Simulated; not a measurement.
Two isomers of C3H9NSi: A = `C/C=N/C[SiH3]`, B = `CC(=N)C[SiH3]`.

Gas-phase electronic energies from the program, PBE0-D4/def2-TZVP geometries. CCSD(T)/CBS is the MP2 limit (def2-TZVPP, def2-QZVPP) plus CCSD(T) − MP2 in def2-TZVPP, frozen cores. Functionals use def2-TZVPP. B3LYP here is the variant with VWN-RPA as its local correlation; programs differ in this. One conformer a species, not always the lowest.

Q: Which isomer does CCSD(T)/CBS put lower? Give the gap. (Best estimate.)

A: the program gave: B, by 43.5 kJ/mol.

Q: Give E(B) − E(A) in kJ/mol with ωB97M-V, MP2/def2-TZVPP, PBE-D4, r2SCAN-D4, CCSD(T)/def2-TZVPP, B3LYP-D4, HF/def2-TZVPP. (Estimate.)

A: The calculation gave: ωB97M-V -43.3, MP2/def2-TZVPP -44.4, PBE-D4 -38.1, r2SCAN-D4 -42.1, CCSD(T)/def2-TZVPP -42.5, B3LYP-D4 -38.0, HF/def2-TZVPP -37.9. None reverses the order clearly.

Largest T1 diagnostic: 0.012.

The D4 term adds −4.4 kJ/mol with B3LYP and −2.3 kJ/mol with PBE0; it sums over pairs of atoms, weighted by their polarisabilities, and B3LYP, whose exchange is more repulsive, gets the larger term. From PBE to PBE0 (25 % exact exchange), in def2-TZVPP and without D4, E(B) − E(A) moves by −3.7 kJ/mol.

Wall-clock times of runs on species here (14 atoms): PBE-D4/def2-TZVPP single point (2 runs), 2.6 to 3.8 s each; CCSD(T)/def2-TZVPP single point (2 runs), 3.9 to 5.3 min each. They ran on 4 threads of Arm Neoverse V1 or Arm Neoverse V2. The hosts were shared, and the program was a development build.
